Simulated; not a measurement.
AlMe2(OEt) (C₄H₁₁AlO). Charge 0, multiplicity 1. Geometry r2SCAN-D4/def2-SVP; atoms count from 1.

Cartesian coordinates in Å:
```
Al 0.284 -1.046 -0.239
C -0.203 -2.395 1.087
H -1.171 -2.863 0.830
H -0.335 -1.957 2.091
H 0.535 -3.211 1.168
C 1.666 -1.300 -1.597
H 2.228 -2.240 -1.476
H 2.396 -0.471 -1.590
H 1.228 -1.308 -2.611
O -0.561 0.414 -0.235
C -1.199 1.643 -0.175
C -0.481 2.601 0.762
H -1.254 2.091 -1.188
H -2.246 1.510 0.166
H -0.996 3.574 0.801
H -0.444 2.188 1.783
H 0.553 2.771 0.423
```

Q: Estimate the Mulliken populations from the PBE0/def2-TZVP orbitals of the program.

A: 
| atom | charge (e) |
| --- | --- |
| Al1 | 0.54 |
| C2 | -0.61 |
| H3 | 0.14 |
| H4 | 0.14 |
| H5 | 0.14 |
| C6 | -0.61 |
| H7 | 0.14 |
| H8 | 0.14 |
| H9 | 0.14 |
| O10 | -0.29 |
| C11 | -0.04 |
| C12 | -0.36 |
| H13 | 0.09 |
| H14 | 0.09 |
| H15 | 0.12 |
| H16 | 0.12 |
| H17 | 0.12 |
Mulliken values and Mayer orders depend strongly on the basis.

Q: And the Mayer bond orders between bonded heavy atoms (over 0.3)?

A: Al1–C2 0.98 (1.95 Å); Al1–C6 0.98 (1.95 Å); Al1–O10 1.26 (1.69 Å); O10–C11 0.94 (1.39 Å); C11–C12 1.00 (1.52 Å).
